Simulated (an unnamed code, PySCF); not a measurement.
Energy difference R1 → P1, each structure at its B3LYP-D3(BJ)/def2-TZVP stationary point, reached from a drawn start; harmonic modes at that level show minima.
R1, BFGeH6O (SMILES B[O][GeH3].F) (charge 0, multiplicity 1):
```xyz
10

O      0.40467     0.04470    -0.02336
Ge    -1.41265    -0.17200     0.07224
H     -1.61544    -1.45531     0.87953
H     -1.87146    -0.30149    -1.38118
H     -1.95683     1.07841     0.77203
B      1.12642     1.09360     0.42999
H      0.57711     2.01535     0.96233
H      2.30924     1.05805     0.27791
H      1.11054    -1.27579    -0.77618
F      1.32839    -2.08561    -1.21342
```
P1, BFGeH6O (SMILES BF.[OH][GeH3]) (charge 0, multiplicity 1):
```tsv
atom	x (Å)	y (Å)	z (Å)
B	-1.4652	-0.7996	1.0854
H	-1.2877	-1.9767	1.1140
H	-2.3342	-0.2564	0.4801
F	-0.6661	-0.0402	1.8345
Ge	1.0790	0.2366	-1.0723
H	1.2575	0.6509	-2.5355
H	-0.1357	-0.7173	-0.9195
H	2.3300	-0.4589	-0.5036
O	0.7439	1.7590	-0.1982
H	0.4785	1.6026	0.7149
```

P less R. No zero-point or thermal terms; no spin–orbit coupling. One arrangement of each flexible species, with no search for the lowest. No counterpoise correction.

Codes used: unnamed code; PySCF for the D3/D4 terms. Each number belongs to the level named beside it.

One of these levels gives 163.4 meV for the reaction energy. Which one is it?
(A) HF/aug-cc-pVTZ
(B) PBE-D4/def2-TZVPPD
(C) HF/aug-cc-pVDZ
(D) SVWN5/def2-TZVPPD

A, HF/aug-cc-pVTZ. The others give 264.2 (HF/aug-cc-pVDZ), 405.6 (SVWN5/def2-TZVPPD), 316.6 (PBE-D4/def2-TZVPPD)
